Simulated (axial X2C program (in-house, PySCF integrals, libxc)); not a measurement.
## Photoelectron levels of CnO by EOM-IP-CCSD

Calculated with an axial X2C code built on PySCF integrals: two-component X2C with atomic mean-field Coulomb and Gaunt terms, Gaussian nuclei, basis Cn dyall-cv3z, O dyall-av3z with contracted cores.

R = 2.027 Å (1.090 times 1.860 Å, the PBE0 minimum at charge 0 for the lowest determinant).

Vertical ionisation energies of CnO to the states of CnO⁺:

```csv
Ω of CnO⁺,vertical IE (eV),above lowest (cm⁻¹),ionised spinor,one-hole weight
3/2,10.588,0,"77% O pπ, 15% Cn dπ",0.88
1/2,10.936,2805,"68% O pπ, 9% O pσ",0.89
5/2,13.456,23129,100% Cn dδ,0.95
```

Task: Take the first Ω = 1/2 and Ω = 3/2 rows of π character: how far apart are they, and which lies lower?

Result: E(3/2) − E(1/2) = 0 − 2805 = -2805 cm⁻¹ at EOM-IP-CCSD: inverted, Ω = 3/2 lower. Splittings at this level can be off by ten to twenty per cent.

This point took 28 s on 1 thread of Arm Neoverse V1 (shared host).

Reference electrons by ω block (each with its −ω partner): 1/2: 32, 3/2: 18, 5/2: 8, 7/2: 2. 18 electrons of CnO correlated (inner shells frozen), 90 natural virtual spinors (a truncated set); levels can be off by some tenths of an eV. Roots sought by Ω: (1/2: 4, 3/2: 3, 5/2: 1); the list ends where they run out and leaves out roots under 60 % one-particle weight. The solver can skip a root, and states that need a further excitation, which the method places far too high, are missing though they may lie low or lowest. T1 of the reference 0.032 (Lee–Taylor). Number of frozen shells: Cn 6 s, 5 p, 3 d, 2 f; O 1 s. Large amplitudes in the reference (orbital relaxation or multireference character) lower the reliability.
